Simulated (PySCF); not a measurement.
C₄H₁₂Al₂F₂, singlet, geometry from GFN2-xTB (such geometries of metal compounds can be far from the true shape).

PySCF was given this input:
```python
from pyscf import gto, scf, dft

mol = gto.M(
    atom='''
Al    1.43967020   -0.01362501    0.01949163
Al   -1.43920895    0.01310938   -0.01903581
F     0.01185166    1.16685794    0.00427857
C     2.18634289   -0.02659944    1.85547841
H     1.90740165   -0.91763179    2.42783060
H     1.87060456    0.83335597    2.45563752
H     3.27852063   -0.00364946    1.83399262
C     2.15181892   -0.01433192   -1.83067662
H     2.83795678   -0.84446631   -2.01856663
H     2.71063360    0.89545855   -2.06741760
H     1.35376688   -0.09271528   -2.57861186
F    -0.01174692   -1.16724441    0.00113466
C    -2.15999064    0.02046430    1.82763452
H    -2.81557277   -0.83147543    2.02728951
H    -2.75395315    0.91251426    2.04490408
H    -1.36377841   -0.01508398    2.58074139
C    -2.17870622    0.02134050   -1.85800141
H    -1.96334345   -0.89847893   -2.41182548
H    -1.79947209    0.84437633   -2.47308341
H    -3.26649274    0.12273712   -1.84214460
''',
    basis='sto-3g',
    verbose=4,
)

mf = dft.RKS(mol)
mf.xc = 'r2scan'
mf.kernel()
```

What does this run give for the total energy, HOMO-LUMO gap, HOMO energy, nuclear repulsion energy, Mulliken (on the basis functions themselves) charges in atom order, dipole moment?


```yaml
total_energy: -833.664770 Ha
HOMO-LUMO gap: 9.29 eV
HOMO energy: -3.70 eV
nuclear_repulsion_energy: 557.8506 Eh
Mulliken (on the basis functions themselves) charges in atom order: Al1 0.87, Al2 0.87, F3 -0.26, C4 -0.46, H5 0.05, H6 0.05, H7 0.05, C8 -0.46, H9 0.05, H10 0.05, H11 0.05, F12 -0.26, C13 -0.46, H14 0.05, H15 0.05, H16 0.05, C17 -0.46, H18 0.05, H19 0.05, H20 0.05
dipole_moment: 0.00 D
```

Roughly what does it cost on one core?

very roughly 10 core-seconds.
